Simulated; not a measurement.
Reactions of `BOC[SiH2]Cl`.

Computed with an electronic-structure code on PBE0-D4/def2-TZVP structures; ΔE is electronic, products minus reactants. CCSD(T)/CBS is the MP2 limit (def2-TZVPP, def2-QZVPP) plus CCSD(T) − MP2 in def2-TZVPP, frozen cores. This one scheme is used for every species. Functionals use def2-TZVPP. B3LYP here is the variant with VWN-RPA as its local correlation; programs differ in this. For Ge outer-core shells are correlated without core-valence functions, which leaves a few kJ/mol of doubt a bond. Scalar relativity is left out up to krypton. Each species was taken in one conformer, which may not be the lowest.

| reaction | MP2/CBS(def2) (kJ/mol) | B3LYP-D4 (kJ/mol) |
| --- | --- | --- |
| `BOC[SiH2]Cl` + `O[SiH2]O` → `O[SiH](O)C[SiH2]Cl` + `BO` | -144 | -129 |
| `BOC[SiH2]Cl` + `N[SiH2]NCO` → `N[SiH2]N[SiH2]Cl` + `BOCCO` | -110 | -101 |
| `BOC[SiH2]Cl` + `B1C[SiH2][SiH2]1` → `BOC[SiH3]` + `Cl[SiH]1CB[SiH2]1` | 10 | 5 |
| `BOC[SiH2]Cl` + `[SH][GeH3]` → `Cl[SiH2][S][GeH3]` + `BOC` | -88 | -76 |
| `BOC[SiH2]Cl` + `NCS` → `BSCN` + `OC[SiH2]Cl` | 38 | 43 |
| `BOC[SiH2]Cl` + `[NH2][Al]([NH2])[OH]` → `[NH2][Al]([OH])[SiH2]Cl` + `BOCN` | 116 | 99 |
| `BOC[SiH2]Cl` + `O[SiH2]F` → `O[SiH](F)[SiH2]Cl` + `BOC` | 6 | -5 |
| `BOC[SiH2]Cl` + `C=C=[N][AlH2]` → `C=C=N[SiH2]Cl` + `BO[CH2][AlH2]` | 62 | 62 |
| `BOC[SiH2]Cl` + `C[SiH2][NH][GeH3]` → `C[SiH2]N[SiH2]Cl` + `BO[CH2][GeH3]` | -56 | -54 |
| `BOC[SiH2]Cl` + `C[Si](O)(O)O` → `BO[Si](C)(O)O` + `OC[SiH2]Cl` | 13 | 11 |

Task: Give the CCSD(T)/CBS values in the same order. (Estimate.)

Result: Computed: -136, -107, 8, -80, 41, 105, 1, 61, -54, 12 kJ/mol.

Largest T1 diagnostic: 0.015, for `C=C=[N][AlH2]`.

Wall-clock times of runs on species here (5 to 13 atoms): PBE0-D4/def2-TZVPP single point (29 runs), 0.65 to 5.5 s each on 2 to 4 threads, plus one NVIDIA H100 GPU for 2 of the runs; PBE0-D4/def2-TZVP vibrational analysis (19 runs), 13 s to 4.1 min each on 2 to 4 threads. They ran on various AMD EPYC, Arm Neoverse and Intel Xeon processors (where recorded). Some hosts and some GPUs were shared, and the program was a development build.
